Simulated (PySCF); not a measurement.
Molfile (atoms numbered from 1):
```
C8H8O
     RDKit          3D

 17 17  0  0  0  0  0  0  0  0999 V2000
    2.4684    0.3813   -0.0794 C   0  0  0  0  0  0  0  0  0  0  0  0
    0.9946    0.1020   -0.0383 C   0  0  0  0  0  0  0  0  0  0  0  0
    0.5576   -1.1805   -0.1652 C   0  0  0  0  0  0  0  0  0  0  0  0
   -0.7707   -1.6795   -0.1562 C   0  0  0  0  0  0  0  0  0  0  0  0
   -1.9472   -1.0284   -0.0208 C   0  0  0  0  0  0  0  0  0  0  0  0
   -2.2404    0.3878    0.1588 C   0  0  0  0  0  0  0  0  0  0  0  0
   -3.4053    0.7581    0.2602 O   0  0  0  0  0  0  0  0  0  0  0  0
   -1.1683    1.3789    0.2181 C   0  0  0  0  0  0  0  0  0  0  0  0
    0.1725    1.2573    0.1361 C   0  0  0  0  0  0  0  0  0  0  0  0
    2.7812    0.8776    0.8388 H   0  0  0  0  0  0  0  0  0  0  0  0
    3.0466   -0.5313   -0.1951 H   0  0  0  0  0  0  0  0  0  0  0  0
    2.7000    1.0476   -0.9102 H   0  0  0  0  0  0  0  0  0  0  0  0
    1.3198   -1.9400   -0.2946 H   0  0  0  0  0  0  0  0  0  0  0  0
   -0.8340   -2.7553   -0.2805 H   0  0  0  0  0  0  0  0  0  0  0  0
   -2.8528   -1.6238   -0.0478 H   0  0  0  0  0  0  0  0  0  0  0  0
   -1.5659    2.3790    0.3529 H   0  0  0  0  0  0  0  0  0  0  0  0
    0.7368    2.1811    0.2134 H   0  0  0  0  0  0  0  0  0  0  0  0
  1  2  1  0
  2  3  2  0
  3  4  1  0
  4  5  2  0
  5  6  1  0
  6  7  2  0
  6  8  1  0
  8  9  2  0
  9  2  1  0
  1 10  1  0
  1 11  1  0
  1 12  1  0
  3 13  1  0
  4 14  1  0
  5 15  1  0
  8 16  1  0
  9 17  1  0
M  END
```

[PySCF: GIAO PBE0/pcSseg-1 shieldings; geometry from GFN2-xTB; non-relativistic Hamiltonian; equivalent nuclei averaged; isolated molecule; a single conformation]

δ = σ(ref) − σ, references computed at the same level: TMS for ¹³C (σ = 186.93 ppm) and ¹H (σ = 31.72 ppm); ¹⁷O (σ = 336.08 ppm) against H2O.

```csv
atoms,nucleus,count,δ (ppm)
C1,¹³C,1,30.3
H15,¹H,1,?
H16,¹H,1,7.14
C2,¹³C,1,152.5
C4,¹³C,1,140.3
C6,¹³C,1,?
H10/H11/H12,¹H,3,2.37
C3,¹³C,1,139.0
C5,¹³C,1,?
C9,¹³C,1,?
H17,¹H,1,?
C8,¹³C,1,152.8
H14,¹H,1,7.09
H13,¹H,1,6.94
O7,¹⁷O,1,610.8
```

Estimate the values marked ?.

Results:


- C6: 188.1 ppm, ring carbonyl carbon
- C5: 151.8 ppm, unsaturated ring CH
- C9: 142.3 ppm, unsaturated ring CH
- H15: 7.11 ppm, hydrogen on a unsaturated ring CH
- H17: 7.07 ppm, hydrogen on a unsaturated ring CH

Shifts are as computed. Against solution values, carbons near 30 ppm lie about +3 ppm off and those near 130 ppm about +5 ppm. Of 1211 compounds with measured shifts, 218 miss one by over three times the rms of a fit or turn the order of signals round; such compounds aren't used in these exercises. Unscaled 17O shifts of doubly bonded oxygen tend to come out too high, by tens of ppm or more. Experimental scales use liquid or dissolved standards, which lie at an offset from isolated H2O (liquid H2O: subtract about 36 ppm).

Time and hardware: the PBE0/pcSseg-1 NMR shielding run behind this (17 atoms in its input) took 20 s on one thread of Intel Xeon 6975P-C, with a peak memory of 0.79 GiB. The host was shared with other jobs, which can slow a run.
